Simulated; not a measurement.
Calculation: B3LYP-D3(BJ)/def2-SVP. All species are isolated molecules in the gas phase. One relaxed conformer stands for a flexible species; it need not be the lowest. B3LYP has the VWN-RPA correlation part, as in Gaussian.  In the def2 sets, heavy atoms carry core potentials.

Reference species: adamantane-like cage (HSn)3(methylSn)O6 (neutral, multiplicity 1).

| Item | Value |
|---|---|
| LUMO | -1.98 eV |
| HOMO | -7.70 eV |
| HOMO–LUMO gap | 5.72 eV |

Changed species: adamantane-like cage (HSn)3(but-3-enylSn)O6 (Y = but-3-enyl; the reference has Y = methyl).

Q: Give the shifts of the LUMO, HOMO and HOMO–LUMO gap.

A: the LUMO is nearly the same; the HOMO rises by 0.35 eV, to -7.35 eV; the HOMO–LUMO gap falls by 0.36 eV, to 5.36 eV.
